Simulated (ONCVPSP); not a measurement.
LDA (Perdew-Wang 92) ONCV dataset for bromine (Br), scalar-relativistic all-electron reference.

Br, optimised norm-conserving Vanderbilt (ONCV), made with ONCVPSP 4.0.1 (LDA (Perdew-Wang 92), scalar-relativistic). Core [Ar] 3d10, reference 4s2 4p3 (charge +2). Waves: 4s: rc 1.20 bohr, ncon 3, nbas 7, qcut 5.4 1/bohr, 2 projectors, debl 0.5 Ha; 4p: rc 1.40 bohr, ncon 4, nbas 8, qcut 6.7 1/bohr, 1 projector; d scattering state at 0.03 Ha: rc 1.25 bohr, ncon 5, nbas 10, qcut 7.2 1/bohr, 1 projector. Local part: polynomial inside 0.90 bohr (lpopt 5, dvloc0 3 Ha). Core correction: none.

In the s channel the program set the typed energies aside and used -1.546, 0.250 Ha.

What the tests gave:

* Cutoffs needed: 14 Ha and 87 Ha (the cutoffs (Ha) at which the residual kinetic energy of the hardest occupied pseudo-wave falls to 1 and 0.1 mHa per electron)
* Ghost test: ghosts flagged at negative energy: s at -69.6 eV; GHOST(+) flags only above 600 eV; a true bound ghost makes a file unfit for plane-wave use
* Configuration tests: 1 of 4 tests not solved or not reliable

Generation and tests took about 3 s on one core of a shared server CPU.
